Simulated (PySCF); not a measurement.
Structure problem from calculated spectra and properties.

Elements present: C, H, N, O and Si. Monoisotopic mass: 123.0140 u.

| Quantity | Value |
| --- | --- |
| NMR, other nuclei | isotropic shieldings of nuclei other than C and H, by class: -99 (1 N), -387 (1 O), 444 (1 Si) ppm [GIAO PBE0/pcSseg-1] |
| Triplet | lowest triplet excitation (Tamm–Dancoff): 3.22 eV [TDA B3LYP/def2-SVPD] |
| 1H NMR | chemical shifts (computed TMS as zero) by class: 4.79 (2 H), 2.50 (3 H) ppm [GIAO PBE0/pcSseg-1] |
| UV, strongest line | among the 8 lowest singlet transitions: S3 at 5.44 eV (228 nm, f = 0.089) [TDDFT B3LYP/def2-SVPD] |
| Rotational structure | rotational constants A, B, C: 3.700, 0.683, 0.583 GHz [GFN2-xTB] |
| 13C NMR | chemical shifts (computed TMS as zero) by class: 187.9 (1 C), 120.9 (1 C), 111.3 (1 C), 89.0 (1 C), 36.8 (1 C) ppm [GIAO PBE0/pcSseg-1] |

Electronic properties: PySCF, gas phase, density fitting. Levels stand in brackets. Geometry: GFN2-xTB; no solvent, vibrations or thermal averaging. Each NMR value is the plain mean over a class of atoms that symmetry, rotation or inversion makes alike.

Question: Which formula fits the mass and the elements?

Answer: C5H5NOSi (calculated 123.0140). No other formula that holds each of these elements comes within 0.0003 u with a fitting electron parity and a possible valence count.

Question: What is the compound? Reason from the data.

Answer: Numbering: `[CH3:1][C:2](=[O:3])[C:4]#[C:5][SiH2:6][C:7]#[N:8]`. Its formula, C5H5NOSi, gives 5 degrees of unsaturation: 0 rings and 5 π bonds in the structure found. 5 carbons fall into 5 classes; from least to most shielded: ketone carbonyl carbon [C2] (187.9 ppm), cyano carbon [C7] (120.9 ppm), alkyne carbon [C4] (111.3 ppm), alkyne carbon [C5] (89.0 ppm), methyl carbon next to a carbonyl [C1] (36.8 ppm). Hydrogen classes from least to most shielded: 2 H on an SiH2 silicon, Si6 (4.79 ppm), 3 H on a methyl carbon next to a carbonyl, C1 (2.50 ppm). The other shieldings belong to: -99 ppm, cyano nitrogen [N8]; -387 ppm, ketone oxygen [O3]; 444 ppm, SiH2 silicon [Si6]. The optimised geometry has point group Cs and is an asymmetric top. Structure: `N#C[SiH2]C#CC(=O)C`. The assignments are read from this structure; whether some other isomer fits the data as well wasn't checked.

Wall times with 13 atoms in the input: PBE0/pcSseg-1 NMR shielding, 30 s; TDDFT B3LYP/def2-SVPD, 49 s. They ran on one thread (processor not recorded). Each time covers all that its run computed.
